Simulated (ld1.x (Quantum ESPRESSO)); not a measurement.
**Configuration tests for Cu (Z = 29) (TM semilocal)**

* Element: Cu (Z = 29)
* Generator: ld1.x (Quantum ESPRESSO) 7.5
* Type: norm-conserving Troullier–Martins (semilocal form)
* Functional: PBE
* Relativity: scalar-relativistic
* Frozen core: [Ar]
* Valence charge: 11
* Reference configuration: 3d10 4s0.5 4p0.5
* Partial waves: 4s (bound): rc 2.10 bohr; 4p (bound): rc 2.56 bohr; 3d (bound): rc 1.28 bohr
* Local potential: the d channel
* Core correction: none

Energies are relative to the spin-unpolarised reference configuration 3d10 4s0.5 4p0.5; without spin polarisation the order of configurations can differ from experiment.

```
valence configuration  charge  ΔE all-electron (eV)  error AE − PS (meV)
         3d10 4s1 4p0       0                -2.009                 +0.7
         3d10 4s0 4p0      +1                 6.139                 +2.1
          3d9 4s0 4p0      +2                27.471                 +9.3
          3d7 4s0 4p0      +4               126.200                -1161
          3d9 4s1 4p1       0                 4.801                 -106
          3d9 4s2 4p0       0                -0.039                 -120
       3d10 4s0.5 4p0    +0.5                 1.153                  0.0
```

Levels in the configuration 3d10 4s1 4p0:

```
level  all-electron (eV)  pseudo (eV)
   3d             -5.038       -5.052
   4s             -4.609       -4.610
```

The calculation behind this took 3.5 s of wall time on one thread (processor not recorded).
